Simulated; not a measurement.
Reactions of CH6AsNOSi, SMILES `N[SiH]([AsH2])C=O`.

Calculated with an electronic-structure code (gas phase, PBE0-D4/def2-TZVP geometries, no zero-point term in ΔE). CCSD(T)/CBS adds triple-zeta CCSD(T) − MP2 to the extrapolated MP2 energy (def2 sets, frozen cores). This one scheme is used for every species. For As, Se outer-core shells are correlated without core-valence functions, which leaves a few kJ/mol of doubt a bond. Scalar relativity is left out up to krypton. One conformer a species, not always the lowest.

```csv
reaction,CCSD(T)/CBS(def2) (kJ/mol)
`N[SiH]([AsH2])C=O` + `N[SiH3]` → `[SiH3]N[AsH2]` + `N[SiH2]C=O`,64
`N[SiH]([AsH2])C=O` + `[SiH3][SiH2]S` → `[SiH3][SiH](S)[AsH2]` + `N[SiH2]C=O`,?
`N[SiH]([AsH2])C=O` + NH₃ → `N[AsH2]` + `N[SiH2]C=O`,79
`N[SiH]([AsH2])C=O` + `C[SeH]` → `C[Se][AsH2]` + `N[SiH2]C=O`,-1
```

(1) Fill in the missing values. (Estimate.)

Largest T1 diagnostic: 0.014, for `N[SiH2]C=O`.

Answers

(1) The program gave: `N[SiH]([AsH2])C=O` + `[SiH3][SiH2]S` → `[SiH3][SiH](S)[AsH2]` + `N[SiH2]C=O`: -7.1 kJ/mol.

Wall times of runs on species here: PBE0-D4/def2-TZVP vibrational analysis (9 runs), 7.5 s to 3.8 min each. They ran on 2 to 4 threads of various AMD EPYC, Arm Neoverse and Intel Xeon processors (where recorded). Some shared hosts; development build.
